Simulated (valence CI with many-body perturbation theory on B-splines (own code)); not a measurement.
## Ladder of approximations for Cm XXIV

Calculated by valence CI with perturbative core correlation (CI+MBPT): five valence electrons over a frozen Dirac-Fock core [Xe] 4f14, radial functions for each j: 7 s, 7 p, 8 d, 6 f, 4 g, 1 h, with the one-electron correlation potential Σ1, the two-electron term Σ2, the three-electron term Σ3, Breit, model QED; selected CI, second order for the rest (own B-spline code, finite nucleus).

No measured levels were compared; by estimate terms of the open shell hold to 2 to 4 % of their energy, and close levels can change places. Only levels of the ground parity were solved; by the run's estimate the other parity begins above the list, which can be wrong where configurations are misplaced.

Each rung adds one term. CI alone is the Dirac-Coulomb CI over the frozen core; QED comes last and gives the full result, which names the levels. Energies are above (5d3/2^4 5d5/2) J=5/2 on the same rung, in eV.

Levels are named by their leading jj configuration (3d3/2^4 stands for four electrons in 3d with j = 3/2), which in mixed levels can hold well under half, so a name can repeat and another be missing. Letters in brackets count levels of one name in rising energy.

| Level | CI alone |
| --- | --- |
| (5d3/2^3 5d5/2^2) J=5/2 [a] | 10.354 |
| (5d3/2^3 5d5/2^2) J=7/2 [a] | 13.440 |
| (5d3/2^3 5d5/2^2) J=3/2 [a] | 13.624 |
| (5d3/2^3 5d5/2^2) J=11/2 | 14.283 |
| (5d3/2^3 5d5/2^2) J=9/2 | 15.186 |
| (5d3/2^3 5d5/2^2) J=5/2 [b] | 15.755 |
| (5d3/2^3 5d5/2^2) J=1/2 | 16.286 |
| (5d3/2^3 5d5/2^2) J=7/2 [b] | 17.026 |
| (5d3/2^3 5d5/2^2) J=3/2 [b] | 20.369 |
| (5d3/2^2 5d5/2^3) J=5/2 [a] | 23.542 |
| (5d3/2^2 5d5/2^3) J=7/2 [a] | 25.690 |
| (5d3/2^2 5d5/2^3) J=11/2 | 26.329 |
| (5d3/2^2 5d5/2^3) J=9/2 [a] | 26.585 |
| (5d3/2^2 5d5/2^3) J=1/2 [a] | 27.044 |
| (5d3/2^2 5d5/2^3) J=13/2 | 27.968 |
| (5d3/2^2 5d5/2^3) J=3/2 [a] | 27.478 |

(1) What do these energies become with core correlation, Breit and QED?

(2) How does the ionisation energy move along the ladder, and which term matters most?

## Answers

(1) (5d3/2^3 5d5/2^2) J=5/2 [a] 10.537 (+0.1829); (5d3/2^3 5d5/2^2) J=7/2 [a] 13.374 (-0.0666); (5d3/2^3 5d5/2^2) J=3/2 [a] 13.694 (+0.0702); (5d3/2^3 5d5/2^2) J=11/2 14.062 (-0.2209); (5d3/2^3 5d5/2^2) J=9/2 14.979 (-0.2070); (5d3/2^3 5d5/2^2) J=5/2 [b] 15.647 (-0.1085); (5d3/2^3 5d5/2^2) J=1/2 16.287 (0.0000); (5d3/2^3 5d5/2^2) J=7/2 [b] 16.752 (-0.2745); (5d3/2^3 5d5/2^2) J=3/2 [b] 20.376 (+0.0071); (5d3/2^2 5d5/2^3) J=5/2 [a] 23.820 (+0.2778); (5d3/2^2 5d5/2^3) J=7/2 [a] 25.743 (+0.0525); (5d3/2^2 5d5/2^3) J=11/2 26.217 (-0.1120); (5d3/2^2 5d5/2^3) J=9/2 [a] 26.529 (-0.0560); (5d3/2^2 5d5/2^3) J=1/2 [a] 27.155 (+0.1106); (5d3/2^2 5d5/2^3) J=13/2 27.687 (-0.2816); (5d3/2^2 5d5/2^3) J=3/2 [a] 27.779 (+0.3009).

(2) CI alone 608.06, + Σ1 610.12, + Σ2 612.28, + Σ3 612.32, + Breit 612.13, + QED 612.16 eV. The largest step is Σ2, 2.16 eV, with Σ1 about as large (2.06). NIST lists 611 ± 4 eV (theoretical).

Timing: the run behind this needed 6.3 min on one thread of Arm Neoverse V1. The host was shared with other jobs.
